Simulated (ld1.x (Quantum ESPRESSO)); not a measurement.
Building the TM potential for radium (Ra) (PBE, scalar-relativistic).

```
Element                 : radium (Ra)
Generator               : ld1.x (Quantum ESPRESSO) 7.5
Type                    : norm-conserving Troullier–Martins (Kleinman–Bylander form)
Functional              : PBE
Relativity              : scalar-relativistic
Frozen core             : [Rn]
Valence charge          : 2
Reference configuration : 6d0.5 7s1.5 7p0
Partial waves           : 7p (bound, empty): rc 4.08 bohr; 6d (bound): rc 4.20 bohr; 7s (bound): rc 3.60 bohr
Local potential         : the s channel
Core correction         : a·sin(br)/r model core, default radius (core density twice the valence density)
```

All-electron outer shells of the reference configuration (PBE, scalar-relativistic, ld1.x):

| shell | level (eV) | outermost node (bohr) | outermost maximum (bohr) |
| --- | --- | --- | --- |
| 6s | -34.70 | 0.86 | 1.53 |
| 6p | -16.35 | 0.98 | 1.84 |
| 7s | -3.19 | 2.00 | 4.10 |
| 6d | -1.20 | 1.22 | 3.07 |
| 7p | -0.98 | 2.57 | 5.89 |

Results:

```
Cutoffs needed           : 6 Ry and 8 Ry (the cutoffs (Ry, on a coarse ladder) from which the occupation-weighted sum of valence levels, in a spherical-Bessel basis at the reference potential, stays within 10 and 1 mRy of its value at 400 Ry)
Ghost test               : no extra level below or beside the all-electron valence levels (p, d, s, f tested) (spherical-Bessel basis up to 400 Ry, 20 bohr box)
Largest excitation error : -43 meV (all-electron minus pseudo) for 6d0 7s0 7p2, out of 7 test configurations
```

Generation and tests took about 1.6 s on one core of a shared server CPU.
